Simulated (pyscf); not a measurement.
Structures and frequencies: ωB97X-D3(BJ)/def2-SVPD in PySCF. Correlated levels are frozen-core, on RHF or UHF. ΔMP2 is the change of the MP2 total energy from the triple- to the quadruple-zeta basis.

### Question
For H₂C⁻–CH₂–OH → H₃C–CH₂–O⁻, a hydrogen shift (singlet surface; H–O broken, C–H formed), PBE/def2-TZVPD gives ΔE‡ = 44.0 kJ/mol and ΔE = -101.2 kJ/mol (zero: the reactant's lowest minimum found). In which direction and how far do PBE0-D3(BJ)/def2-TZVPD, M06-2X/def2-TZVPD, CCSD(T)/def2-TZVPPD + ΔMP2(QZVPPD) move these?

### Answer
PBE0-D3(BJ): ΔE‡ = 53.6 kJ/mol, ΔE = -99.4 kJ/mol; M06-2X: ΔE‡ = 61.9 kJ/mol, ΔE = -93.2 kJ/mol; CCSD(T): ΔE‡ = 63.7 kJ/mol, ΔE = -90.8 kJ/mol. PBE's barrier lies under all of them, by 9.6 to 19.7 kJ/mol. Its reaction energy lies under all of them, by 1.8 to 10.4 kJ/mol. On the product side the descent stops at ethoxide with its methyl group eclipsed, the top of the methyl rotation and not a conformer of its own, 15.0 kJ/mol over the lowest minimum found and 146.4 kJ/mol under the saddle at ωB97X-D3(BJ). One saddle was located; it need not be the lowest between these sides. The CCSD(T) − MP2 part came from the unnamed code, without density fitting, on the same reference.
